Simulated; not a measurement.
Trial structure: Zn(OH) (intended: SMILES [OH][Zn]), every atom displaced at random, sigma 0.10 A.

```xyz
3

Zn    -0.8402    -0.8114    -0.6976
O      0.3233    -0.1657     0.2465
H      0.5168     0.9770     0.4511
```
Charge 0, spin multiplicity 2.

**Question.** Where does a relaxation with frozen-core CCSD(T)/def2-TZVP, unrestricted as run take it?

**Answer.** After 7 energy evaluations the energy has fallen by 115.1 kJ/mol and the intended bonds are there. Against the start: Newly counted as bonds: O2–H3 (1.18 → 0.96 Å). The end point (Cs): minimum.

Final geometry:
```xyz
3

Zn    -0.8730    -0.7868    -0.7222
O      0.4278    -0.0879     0.3322
H      0.4451     0.8746     0.3900
```

At the end point <S²> of the reference = 0.75. Frozen core orbitals: 6, fewer than the noble-gas cores hold. The multiplicity was held at 2; other spin states were not compared, and one may lie lower. Bonds are judged by distance (1.2 times the sum of covalent radii, 1.32 for bridging hydrogen, 1.5 where pieces are held stiffly; atoms across a flat four-ring of two O, N, S or halogen bridges, and doubly bridged s-block atoms, are not joined).
